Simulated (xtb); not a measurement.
HKO, triplet, at the geometry of the source list (GFN-xTB shapes and energies of metal compounds can be far from the true ones) (a higher spin typed on purpose: for a closed-shell molecule this is an excited state).

The xtb input:
```
$ xtb mol.xyz --gfn 1 --uhf 2 --etemp 3000 --json

# file mol.xyz
3

K     -1.19540000    -0.72060000    -0.97020000
O      0.41450000    -0.04720000     0.31440000
H      0.78090000     0.76790000     0.65580000
```

Q: Predict the Mulliken partial charges in atom order from GFN1-xTB (xtb).

A: K1 0.08, O2 -0.34, H3 0.25

Q: Estimate the total energy (a free energy at this electronic temperature) that GFN1-xTB returns for this input.

A: -5.3079 Eh
